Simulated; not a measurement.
Be II, configuration [He] 2s1.

Method: non-relativistic Kohn-Sham, PBE, spin-polarised, spherical densities, point nucleus; open shells are filled with parallel spins first; computed with a radial shooting solver on a logarithmic mesh with Libxc functionals.

Energy parts (eV):
total: -389.104
kinetic: 387.729
electron-nucleus: -866.851
Hartree: 158.593
exchange-correlation: -68.576

Orbitals (lengths in bohr, moments of r in powers of bohr):
orbital,occ.,eigenvalue (eV),<r>
1s up,1,-117.8017,0.4199
1s down,1,-117.2915,0.4197
2s up,1,-14.4719,2.254
2p up,0,-10.4458,2.346

The highest occupied level is 2s up at -14.472 eV. Summed over all electrons, <r^2> = 6.447 bohr^2, which gives a Langevin (diamagnetic) susceptibility term of -5.11 x 10^-6 cm^3/mol. Spin moment in Bohr magnetons: 1. The electron density at the nucleus is 35.43 e/bohr^3. The spin density at the nucleus is 0.9742 e/bohr^3 (1s 0.0183, 2s 0.9559), a Fermi contact field of 51.1 T. For comparison, the ionisation energy in NIST's Atomic Spectra Database is 18.211 eV (measured). In exact Kohn-Sham theory the highest level is minus the ionisation energy, but local and semilocal functionals leave it too shallow, through self-interaction and a potential that decays too fast; potentials with the right tail come closer. Virial ratio -V/T = 2.00355.

Cost: the calculation behind this took 0.05 s on one thread (processor not recorded).
